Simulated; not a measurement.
`[CH3][Al]([CH3])[BH][SiH3]` + H₂O → `OB[SiH3]` + `[CH3][AlH][CH3]`  (formal hydrolysis of a B–Al bond)

Isolated molecules relaxed with PBE0-D4/def2-TZVP; ΔE leaves out vibrations. CCSD(T)/CBS adds triple-zeta CCSD(T) − MP2 to the extrapolated MP2 energy (def2 sets, frozen cores). This one scheme is used for every species. Each species was taken in one conformer, which may not be the lowest.

`[CH3][Al]([CH3])[BH][SiH3]`:

Z-matrix (Å, degrees):
```
C
Al 1 1.963
H 1 1.097 2 109.7
H 1 1.095 2 111.1 3 -117.4
H 1 1.092 2 114.0 3 120.2
C 2 1.962 1 119.1 3 75.9
B 2 2.116 1 120.1 3 -106.4
H 6 1.094 2 111.7 1 -34.9
H 6 1.093 2 113.6 1 -157.7
H 6 1.097 2 109.4 1 82.9
Si 7 2.005 2 123.6 1 -94.9
H 7 1.202 2 121.9 1 89.2
H 11 1.491 7 114.6 2 24.0
H 11 1.491 7 115.8 2 150.3
H 11 1.498 7 103.7 2 -92.0
```

H₂O:

```xyz
3

O    -0.238   -0.111   -0.287
H     0.422   -0.643    0.162
H    -0.184    0.754    0.124
```

`OB[SiH3]`:

```xyz
8

O     1.066   -1.489    0.093
B     0.410   -0.507   -0.562
Si   -0.657    0.855    0.494
H     1.546   -2.087   -0.488
H     0.474   -0.459   -1.765
H    -2.081    0.829    0.050
H    -0.139    2.225    0.211
H    -0.619    0.633    1.966
```

`[CH3][AlH][CH3]`:

```xyz
10

C     0.931   -0.304    1.423
Al   -0.654   -0.109    0.296
C    -0.502    0.357   -1.595
H     1.638   -1.019    0.988
H     0.703   -0.631    2.439
H     1.469    0.648    1.494
H    -2.109   -0.315    0.916
H     0.531    0.426   -1.944
H    -1.022   -0.374   -2.223
H    -0.985    1.321   -1.793
```

```json
{"species": "`[CH3][Al]([CH3])[BH][SiH3]`", "CCSD(T)/CBS(def2) energy (Eh)": "-637.97369"}
{"species": "H₂O", "CCSD(T)/CBS(def2) energy (Eh)": "-76.37941"}
{"species": "`OB[SiH3]`", "CCSD(T)/CBS(def2) energy (Eh)": "-392.07510"}
{"species": "`[CH3][AlH][CH3]`", "CCSD(T)/CBS(def2) energy (Eh)": "-322.33576"}
```

(1) Work out ΔE.

Largest T1 diagnostic among the species: 0.014.

## Answers

(1) ΔE = (-392.07510) + (-322.33576) − (-637.97369) − (-76.37941) = -0.05776 Eh = -151.6 kJ/mol.

The D4 term adds +6.0 kJ/mol with B3LYP and +3.8 kJ/mol with PBE0; it sums over pairs of atoms, weighted by their polarisabilities, and B3LYP, whose exchange is more repulsive, gets the larger term. In def2-TZVPP, CCSD(T) changes the Hartree–Fock value by +14.7 kJ/mol (the triples alone add +0.6 kJ/mol) and MP2 changes it by +9.2 kJ/mol.

B3LYP here is the variant with VWN-RPA as its local correlation; programs differ in this.

Wall-clock times of runs on species here (3 to 15 atoms): PBE0-D4/def2-TZVPP single point (4 runs), 0.2 to 2.5 s each on 2 to 4 threads; PBE0-D4/def2-TZVP relaxation (4 runs), 0.8 to 48 s each on 2 to 4 threads; CCSD(T)/def2-TZVPP single point (4 runs), 0.3 s to 3.8 min each on 2 to 4 threads; PBE0-D4/def2-TZVP vibrational analysis (3 runs), 0.8 to 90 s each on 2 threads. They ran on AMD EPYC 9R45 or Arm Neoverse V1 (where recorded). Some hosts were shared with other jobs. The program was a development build.
